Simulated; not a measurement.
Reactions of `N#[C][GeH]([C]#N)[C]#N`.

Computed with an electronic-structure code on PBE0-D4/def2-TZVP structures; ΔE is electronic, products minus reactants. CBS: MP2 limit from def2 TZ/QZ plus the TZ coupled-cluster correction, frozen cores. This one scheme is used for every species. For Ga, Ge outer-core shells are correlated without core-valence functions, which leaves a few kJ/mol of doubt a bond. Scalar relativity is left out up to krypton. One conformer a species, not always the lowest.

(1) Order these by ΔE at CCSD(T)/CBS, lowest first. (An estimate is asked.)
A. `N#[C][GeH]([C]#N)[C]#N` + `[CH3][GaH][Cl]` → `[CH3][Ga]([Cl])[C]#N` + `N#[C][GeH2][C]#N`
B. `N#[C][GeH]([C]#N)[C]#N` + `[SH][GeH3]` → `N#C[S][GeH3]` + `N#[C][GeH2][C]#N`
C. `N#[C][GeH]([C]#N)[C]#N` + `N#COC=O` → `N#[C][Ge]([C]#N)([C]#N)[C]#N` + `O=CO`

Largest T1 diagnostic: 0.017, for `N#COC=O`.

Answers

(1) C (-109.4 kJ/mol), A (-54.3 kJ/mol), B (+24.8 kJ/mol).

Wall times of runs on species here: PBE0-D4/def2-TZVP vibrational analysis (9 runs), 20 s to 2.7 min each. They ran on 2 to 4 threads of various AMD EPYC, Arm Neoverse and Intel Xeon processors (where recorded), plus one NVIDIA H100 GPU for one of the runs. Some shared hosts and GPUs; development build.
